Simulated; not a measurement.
A set of 12 reactions (substitution), with CCSD(T)/CBS values in kJ/mol:

```
                                                                      reaction     ΔE
      `C[O][Ga]([OH])[OH]` + `O[SiH2]CS` → `CSC[SiH2]O` + `[OH][Ga]([OH])[OH]`  -59.0
                  `[CH3][GaH][GeH2][F]` + `NCBO` → `COBCN` + `[F][GeH2][GaH2]`  110.1
                         `COB(O)Br` + `N[SiH2]CCl` → `CN[SiH2]CCl` + `OB(O)Br`  -11.8
                             `OCS[SiH3]` + `O[SiH3]` → `[SiH3]OCS[SiH3]` + H₂O   -0.9
              `CC(=S)O[SiH2]O` + `[OH][GeH3]` → `CC(=S)[O][GeH3]` + `O[SiH2]O`  -15.1
                                             `NCCN` + `OCS` → `NCSCO` + CH₃NH₂   -6.8
`[CH3][GeH]([CH3])[C]#N` + `FC([SiH3])S` → `CSC(F)[SiH3]` + `[CH3][GeH2][C]#N`   40.9
                         `OCCC[SiH3]` + `O[SiH2]F` → `OCO[SiH2]F` + `CC[SiH3]`   23.2
                          `C=C[Si](Cl)(Cl)Cl` + H₂S → `C=CS` + `Cl[SiH](Cl)Cl`   55.7
                                    `BC(O)[SiH3]` + HBr → `OC([SiH3])Br` + BH₃   56.3
                                          `NCC1BC1` + HBr → `BrC1BC1` + CH₃NH₂   22.0
                       `BCCCCl` + `O[SiH2][AlH2]` → `BCO[SiH2][AlH2]` + `CCCl`   60.5
```

Computed with an electronic-structure code on PBE0-D4/def2-TZVP structures; ΔE is electronic, products minus reactants. CCSD(T)/CBS adds triple-zeta CCSD(T) − MP2 to the extrapolated MP2 energy (def2 sets, frozen cores). This one scheme is used for every species. Functionals use def2-TZVPP. B3LYP here is the variant with VWN-RPA as its local correlation; programs differ in this. For Br, Ga, Ge outer-core shells are correlated without core-valence functions, which leaves a few kJ/mol of doubt a bond. Scalar relativity is left out up to krypton. One conformer a species, not always the lowest.

(1) Give the mean, mean absolute and largest difference (level minus CCSD(T)/CBS, kJ/mol) for: PBE-D4, r2SCAN-D4, PBE0-D4, B3LYP-D4, ωB97X-V, PBE, r2SCAN, PBE0, HF/def2-TZVPP, CCSD/def2-TZVPP, CCSD(T)/def2-TZVPP, HF/def2-QZVPP, SCS-MP2/def2-QZVPP, HF/CBS(def2). (Best estimate.)

The largest T1 diagnostic in the set is 0.015, for `CC(=S)[O][GeH3]` (customary mark 0.02).

CCSD(T)/CBS is a level of theory with its own doubt, and the functionals carry their triple-zeta basis error, so these figures describe this set and don't rank the functionals.

Results:

(1) The program gave:
| level | mean | mean absolute | largest |
| --- | --- | --- | --- |
| PBE-D4 | -2.4 | 5.6 | 12.7 |
| r2SCAN-D4 | -1.4 | 4.7 | 9.0 |
| PBE0-D4 | -1.1 | 3.9 | 10.6 |
| B3LYP-D4 | -3.3 | 5.0 | -12.6 |
| ωB97X-V | -1.6 | 3.9 | -11.3 |
| PBE | -2.6 | 7.2 | -15.8 |
| r2SCAN | -1.5 | 5.3 | -9.0 |
| PBE0 | -1.3 | 5.3 | 11.0 |
| HF/def2-TZVPP | -4.5 | 10.5 | -32.1 |
| CCSD/def2-TZVPP | 0.6 | 3.0 | 7.3 |
| CCSD(T)/def2-TZVPP | 0.5 | 2.1 | 5.1 |
| HF/def2-QZVPP | -4.8 | 10.7 | -34.1 |
| SCS-MP2/def2-QZVPP | -1.3 | 1.7 | -7.9 |
| HF/CBS(def2) | -4.8 | 10.8 | -34.4 |

Wall times of runs on species here (2 to 15 atoms): PBE-D4/def2-TZVPP single point (46 runs), 0.2 to 12 s each on 2 to 4 threads, plus one NVIDIA H100 GPU for one of the runs; B3LYP-D4/def2-TZVPP single point (46 runs), 0.25 to 24 s each on 2 to 4 threads, plus one NVIDIA H100 GPU for one of the runs; wB97X-V/def2-TZVPP single point (46 runs), 0.45 to 31 s each on 2 to 4 threads, plus one NVIDIA H100 GPU for one of the runs; CCSD(T)/def2-QZVPP single point (10 runs), 1.4 s to 5.6 min each on 2 to 4 threads, plus one NVIDIA H100 GPU for 4 of the runs; PBE0-D4/def2-TZVP relaxation (46 runs), 0.6 s to 2.3 min each on 2 to 4 threads, plus one NVIDIA H100 GPU for 2 of the runs; PBE0-D4/def2-TZVP vibrational analysis (33 runs), 0.8 s to 4.5 min each on 2 to 4 threads. They ran on various AMD EPYC, Arm Neoverse and Intel Xeon processors (where recorded). Some hosts and some GPUs were shared, so the times are rough. The program was a development build.
